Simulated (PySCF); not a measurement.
**[Gd(ox)]+ relaxed at several levels**

Computed with PySCF 2.14.0, def2-SVP on the ligands, density fitting, scalar-relativistic core potentials, no spin-orbit coupling, vacuum. Each row is relaxed at its own level from the same template. Distances are means of the shortest metal–ligand contacts, charges and spins Mulliken's. lcecp potentials hold a fixed number of 4f electrons in the core, out of states, spins and gaps. Ligands: ox oxalate.

| level | basis on the metal | point group | M–ox (Å) | charge on M (e) | strongest infrared band, degenerate modes summed (cm⁻¹) | unstable modes (below −25 cm⁻¹) |
| --- | --- | --- | --- | --- | --- | --- |
| B3LYP | lcecp-1-SVP with ECP53 | C2v | 2.027 | 1.49 | 1941 | 0 |

What does the calculation give for PBE0, lcecp-1-SVP with ECP53?

point group: C2v, M–ox (Å): 2.014, charge on M (e): 1.54, strongest infrared band, degenerate modes summed (cm⁻¹): 1982, unstable modes (below −25 cm⁻¹): 0.
```xyz
7

Gd    0.0000    0.0000   -0.7611
O     1.2517    0.0000    0.8173
O    -1.2517    0.0000    0.8173
C     0.7850    0.0000    2.1087
C    -0.7850    0.0000    2.1087
O     1.4487    0.0000    3.0801
O    -1.4487    0.0000    3.0801
```

One start shape was tried for each, so a minimum needn't be the lowest isomer.

Cost: 6 timed runs behind this (inputs of 7 atoms) needed 23 s to 2.3 min of wall time each (median 50 s), on 2 threads of Arm Neoverse V1. The hosts were shared, so the times are rough.
